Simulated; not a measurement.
Results of a calculation; reference values are marked as such.
Isoelectronic series with 4 electrons, each ion in its NIST ground configuration. Code: a radial shooting solver on a logarithmic mesh with Libxc functionals. Model: non-relativistic Kohn-Sham, PBE, spin-polarised, spherical densities, point nucleus. Total energies (hartree) and orbital eigenvalues (eV):

ion,configuration,E (hartree),2s,1s
Se30+,[He] 2s2,-1392.26205,-3389.918,-14579.07
Mo38+,[He] 2s2,-2139.63621,-5326.606,-22575.07
Sn46+,[He] 2s2,-3047.01044,-7698.674,-32312.60
Ce54+,[He] 2s2,-4114.3847,-10506.12,-43791.67
Dy62+,[He] 2s2,-5341.7590,-13748.96,-57012.27
W70+,[He] 2s2,-6729.1334,-17427.17,-71974.40
Pb78+,[He] 2s2,-8276.5077,-21540.76,-88678.06
Th86+,[He] 2s2,-9983.8821,-26089.74,-107123.3
Cf94+,[He] 2s2,-11851.2564,-31074.10,-127310.0
Sg102+,[He] 2s2,-13878.6308,-36493.84,-149238.2

Time and hardware: 10 timed runs behind this needed 0.04 to 0.05 s of wall time each (median 0.05 s), on one thread (processor not recorded).
